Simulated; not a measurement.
Relaxations of different proposals for one formula. Ga(Me)2, drawn as [CH3][Ga][CH3]. Multiplicity 2 throughout.

Atoms are numbered as in this geometry, which each start damages in one way:

```xyz
9

Ga     0.7241    -0.1093     0.8613
C      1.4330     0.2013    -1.1580
H      2.1474    -0.5686    -1.4573
H      1.9087     1.1757    -1.2726
H      0.5686     0.1543    -1.8249
C     -1.4110    -0.1989     1.1818
H     -1.8133    -1.0682     0.6537
H     -1.8849     0.6995     0.7769
H     -1.6727    -0.2857     2.2392
```
Charge 0, spin multiplicity 2.

Level of theory: B3LYP (VWN5)/def2-TZVP, unrestricted.

|  | start | first stationary point | final structure | point group | ΔE (kcal/mol) |
|---|---|---|---|---|---|
| A | every atom displaced at random, sigma 0.10 A | minimum | same bonds | C1 | 0.0 |
| B | every atom displaced at random, sigma 0.20 A | minimum | same bonds; against G: another conformation or arrangement | C1 | 0.0 |
| C | every atom displaced at random, sigma 0.30 A | minimum | same bonds | Cs | 0.0 |
| D | bond C2-H4 stretched by 0.9 A | minimum | same bonds | Cs | 0.0 |
| E | all coordinates scaled by 1.25 | minimum | same bonds | Cs | 0.0 |
| F | positions of Ga1 and C2 exchanged | minimum | C[CH][GaH2] | Cs | 25.3 |
| G | all coordinates scaled by 0.88 | minimum | same bonds | Cs | 0.0 |

ΔE is the electronic energy of the final structure above the lowest one found. The methyl groups turn almost freely (the two lowest modes of A lie at 44 and 63 cm⁻¹), so among the rows at 0.0 the point group and conformation reflect only where their rotation stopped. Bonds are judged by distance (1.2 times the sum of covalent radii, 1.32 for bridging hydrogen, 1.5 where pieces are held stiffly; atoms across a flat four-ring of two O, N, S or halogen bridges, and doubly bridged s-block atoms, are not joined). An optimiser finds the nearest stationary point, so a lower structure may exist.
